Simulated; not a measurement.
Species: 2,6-dimethylpyridine, C₇H₉N, net charge 0, singlet state. 
Geometry from a B3LYP-D3(BJ)/def2-TZVP optimisation:
SMILES: Cc1cccc(C)n1
```xyz
17

C     -2.4249    -1.0348     0.2028
C     -1.1566    -0.2538     0.0105
C     -1.1695     1.0580    -0.4622
C      0.0365     1.7237    -0.6174
C      1.2145     1.0660    -0.2986
C      1.1460    -0.2460     0.1685
C      2.3814    -1.0185     0.5326
N     -0.0187    -0.8831     0.3163
H     -3.3036    -0.4504    -0.0687
H     -2.5190    -1.3487     1.2440
H     -2.4039    -1.9416    -0.4044
H     -2.1071     1.5416    -0.7016
H      0.0581     2.7429    -0.9824
H      2.1728     1.5560    -0.4079
H      2.3345    -1.3323     1.5770
H      3.2849    -0.4281     0.3833
H      2.4496    -1.9252    -0.0714
```
Charge 0, spin multiplicity 1.

Computed values are from the program. Correlated levels leave the core frozen unless marked. UHF or UKS for open shells. Spin-orbit coupling is left out. No relativistic terms. Basis-set limits of correlation are two-point, X^-3; Hartree-Fock from the larger set. The bracket is a focal-point correction in the basis named.

```json
{
  "atomisation energy De": "1831.3 kcal/mol at RI-MP2/CBS(aug-cc-pVTZ,aug-cc-pVQZ)+[CCSD(T)-MP2]/aug-cc-pVTZ",
  "total_energy": "-326.4910 Eh at RI-MP2/CBS(aug-cc-pVTZ,aug-cc-pVQZ)+[CCSD(T)-MP2]/aug-cc-pVTZ",
  "dipole_moment": "1.54 D at CCSD(T)/aug-cc-pVDZ",
  "T1 diagnostic": "0.012 at CCSD/aug-cc-pVTZ",
  "measured enthalpy of formation, 298 K": "13.9 kcal/mol (CRC Handbook, as tabulated in the package chemicals; older table, unchecked)"
}
```

The Hartree-Fock reference is unstable (checked in the largest basis), which strains HF and MP2.
